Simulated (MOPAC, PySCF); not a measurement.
CH12Si4, SMILES `[SiH3]C([SiH3])([SiH3])[SiH3]`, neutral singlet in the gas phase. 

Cartesian coordinates (Å):
```xyz
17

Si     0.9911     1.4660     0.6727
C      0.0000     0.0000     0.0000
Si     1.1426    -1.1263    -1.0049
Si    -1.3942     0.6374    -1.1108
Si    -0.7395    -0.9771     1.4430
H      1.5841     2.2507    -0.4543
H      2.0984     0.9815     1.5539
H      0.1039     2.3683     1.4702
H      2.2518    -1.6402    -0.1429
H      1.7371    -0.3708    -2.1509
H      0.3763    -2.2917    -1.5452
H     -2.3085     1.5300    -0.3332
H     -2.1892    -0.5081    -1.6525
H     -0.8285     1.4130    -2.2579
H      0.3483    -1.4893     2.3328
H     -1.5272    -2.1408     0.9305
H     -1.6463    -0.1026     2.2495
```
Charge 0, spin multiplicity 1.

All levels are single points at this geometry (PBE0-D4/def2-SVP); Pople sets use spherical d functions. Orbital energies aren't observables, and empty levels follow the basis.

PM3 in MOPAC gives gap (eV) = 10.58.

Problem. Estimate the gap (eV) from each of these levels: B3LYP-D3(BJ)/def2-TZVP in PySCF; PBE0-D4/def2-TZVP in PySCF; B3LYP/3-21G in PySCF; B3LYP/6-311+G** in PySCF; BP86/6-31G* in PySCF; M06-2X/6-31G* in PySCF; HF/3-21G in PySCF; PM7 in MOPAC.

Solution. 
```csv
level,gap (eV)
B3LYP-D3(BJ)/def2-TZVP in PySCF,8.15
PBE0-D4/def2-TZVP in PySCF,8.48
B3LYP/3-21G in PySCF,8.65
B3LYP/6-311+G** in PySCF,8.09
BP86/6-31G* in PySCF,6.75
M06-2X/6-31G* in PySCF,10.57
HF/3-21G in PySCF,15.10
PM7 in MOPAC,12.47
```
